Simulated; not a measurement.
Molecule: HfCl (charge 0, doublet). The spin state was set by rule; other spins were not relaxed. 
Structure (B3LYP-D3(BJ)/def2-TZVP minimum search):
SMILES: [Cl][Hf]
```xyz
2

Hf     0.0000     0.0000    -0.4436
Cl     0.0000     0.0000     1.8790
```
Charge 0, spin multiplicity 2.

Total electronic energies in hartree. Valence correlation only, unless marked. Open shells are spin-unrestricted. No spin-orbit coupling. Frozen are the shells of the preceding noble gas and the d and f shells that filled before the atom's block. In def2 rows, elements after Kr have scalar-relativistic effective core potentials. 

The UHF reference is spin-contaminated (<S^2> 0.45 over the pure value in the largest basis). The Hartree-Fock reference is unstable (checked in the largest basis), which strains HF and MP2. The T1 diagnostic of CCSD in the largest basis is 0.072, which is high and points to multireference character.

The r2SCAN row is a broken-symmetry solution: its <S^2> is 1.18, far above that of a pure doublet, and its dipole is tilted off the molecular axis. The other rows have <S^2> from 0.77 to 0.94, so the r2SCAN energy may belong to a different electronic state.

```json
[
 {"level": "r2SCAN/def2-TZVPD", "program": "unnamed code", "energy (Eh)": "-508.17402"},
 {"level": "PBE0-D3(BJ)/def2-TZVP", "program": "unnamed code + dftd3", "energy (Eh)": "-508.02265"},
 {"level": "HSE06-D4/def2-TZVPD", "program": "unnamed code + dftd4", "energy (Eh)": "-508.01448"},
 {"level": "CAM-B3LYP/def2-TZVPD", "program": "unnamed code", "energy (Eh)": "-508.15825"},
 {"level": "LC-wPBE/def2-TZVPD", "program": "unnamed code", "energy (Eh)": "-508.06441"},
 {"level": "wB97M-V/def2-TZVPD", "program": "unnamed code", "energy (Eh)": "-508.09082"},
 {"level": "wB97X-V/def2-TZVPD", "program": "unnamed code", "energy (Eh)": "-508.08695"},
 {"level": "B2GP-PLYP-D3(BJ)/def2-TZVPD", "program": "unnamed code + dftd3", "energy (Eh)": "-507.80510"}
]
```

Totals of different functionals don't rank their quality; only differences between species are comparable.
